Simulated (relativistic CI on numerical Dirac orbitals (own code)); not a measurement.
Magnetism of No⁴⁺, 5f12, in a crystal field

Calculated by Dirac-Coulomb-Breit CI, orbitals from a KLI potential per configuration, QED by a radiative potential, valence Slater integrals scaled by 0.7, one configuration in a parametric crystal field (own radial code).

Field parameters in Wybourne normalisation; cubic f-shell fields have B⁴₄ = √(5/14) B⁴₀ and B⁶₄ = −√(7/2) B⁶₀. The field is a parameter set, without covalency.

S is read from ⟨S²⟩ = S(S + 1).

Powder χT (cm³ K mol⁻¹) by Van Vleck's formula, with temperature-independent terms:

```csv
Field,2 K,5 K,10 K,20 K,50 K,100 K,200 K,300 K
"C2v, B20 = -740, B22 = -1170, B40 = 1170, B42 = 1090, B44 = 670, B60 = 2400, B62 = -1280, B64 = -30, B66 = -1860 cm⁻¹",0.239,0.596,1.19,2.21,3.57,4.35,5.29,5.89
"D3d, B20 = -950, B40 = -20, B43 = -1160, B60 = 2440, B63 = 320, B66 = 1280 cm⁻¹",0.396,0.991,1.94,3.28,4.56,5.25,5.98,6.37
"D3h, B20 = -50, B40 = -1840, B60 = -1310, B66 = 1350 cm⁻¹",0.207,0.518,1.04,2.05,4.05,5.32,6.3,6.64
"D4h, B20 = 3430, B40 = 8100, B44 = 4240, B60 = 910, B64 = 1210 cm⁻¹",0.128,0.32,0.639,1.28,3.08,4.58,5.39,5.69
"Oh, B40 = 4870, B60 = 1980 cm⁻¹",0.036,0.09,0.18,0.36,0.9,1.8,3.49,4.71
"Oh, B40 = 3420, B60 = 980 cm⁻¹",0.0702,0.175,0.351,0.702,1.75,3.39,5.32,6.02
```

Problem. For D3h, B20 = -50, B40 = -1840, B60 = -1310, B66 = 1350 cm⁻¹: what effective moment follows at 300 K?

Solution. μ_eff = √(8χT) = 7.29 μB. The LS value g√(J(J + 1)) of the free ion's ³H6 level is 7.56 μB.
